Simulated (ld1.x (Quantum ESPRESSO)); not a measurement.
## What one change does to a pseudopotential (Pa, TM)

ld1.x (Quantum ESPRESSO) 7.5 input, shortened:

```
&input
   title='Pa', zed=91., rel=1, dft='PBE', iswitch=3,
   config='[Rn] 5f2 6d1 7s1.75 7p0.25'
 /
 &inputp
   pseudotype=2, tm=.true., lloc=0,
   nlcc=.false.
 /
4
7P  2  1   0.25   0.00  3.15  3.15  0.0
6D  3  2   1.00   0.00  2.85  2.85  0.0
5F  4  3   2.00   0.00  1.25  1.25  0.0
7S  1  0   1.75   0.00  3.35  3.35  0.0
 &test
   configts(1)='5f2 6d1 7s1.75 7p0.25'
 /
```

All-electron outer shells of the reference configuration (PBE, scalar-relativistic, ld1.x):

```csv
shell,level (eV),outermost node (bohr),outermost maximum (bohr)
6s,-46.03,0.80,1.39
6p,-22.75,0.91,1.65
7s,-4.38,1.79,3.54
5f,-2.69,0.45,1.11
6d,-2.64,1.10,2.46
7p,-1.34,2.27,5.02
```

Change: core correction a·sin(br)/r model core inside 0.76 bohr.

Cutoffs: the cutoffs (Ry, on a coarse ladder) from which the occupation-weighted sum of valence levels, in a spherical-Bessel basis at the reference potential, stays within 10 and 1 mRy of its value at 400 Ry; they do not see the model core or the augmentation charge, which bear on the density cutoff. Errors are all-electron minus pseudo energies relative to the spin-unpolarised reference configuration.

**Question.** How do hardness, ghosts and transferability respond?

**Answer.** The potential gets neither clearly harder nor softer (110 Ry and 140 Ry → 110 Ry and 140 Ry); both files keep a bound ghost (p); the number of tests that count goes from 7 to 4; of the 4 tests that both files solve, the error grows in 2 and shrinks in 2 by more than 15 % and 0.3 meV (median size 2.6 → 5.0 meV). A model core, the more so a compact one, raises the density cutoff, which this test does not measure.

```tsv
quantity	base	changed
cutoff, loose	110 Ry	110 Ry
cutoff, tight	140 Ry	140 Ry
bound ghosts	p	p
tests counted (converged, no solver errors)	7 of 7	4 of 7
error for 5f2 6d1 7s2 7p0, meV [ΔE -0.75 eV]	+0.7	-0.3
error for 5f2 6d1 7s1 7p0, meV [ΔE 5.83 eV]	+4.5	-8.6
error for 5f2 6d1 7s0 7p2, meV [ΔE 5.60 eV]	+49	-40
error for 5f2 6d1 7s1.5 7p0, meV [ΔE 1.92 eV]	-0.2	-1.5
s: phases at 3.65 bohr within 0.05 rad from the reference energy up to (Ry; the scan ends near 5)	1.3	1.3
p: phases at 3.65 bohr within 0.05 rad from the reference energy up to (Ry; the scan ends near 5)	0.2	0.2
d: phases at 3.65 bohr within 0.05 rad from the reference energy up to (Ry; the scan ends near 5)	1.1	1.1
f: phases at 3.65 bohr within 0.05 rad from the reference energy up to (Ry; the scan ends near 5)	0.3	0.3
```

Changed file: Tests not counted: 5f2 6d1 7s0 7p0 (solver errors, printed error -66 meV); 5f2 6d0 7s2 7p0 (solver errors, printed error -37 meV); 5f3 6d1 7s0 7p0 (solver errors, printed error -685 meV). A true bound ghost makes a file unfit for plane-wave use even where its test errors are small: the radial tests pick states by their node count and pass the ghost by.

Timing: of two timed runs behind this, the shorter took 3.3 s of wall time and the longer 4.8 s, on one thread (processor not recorded).
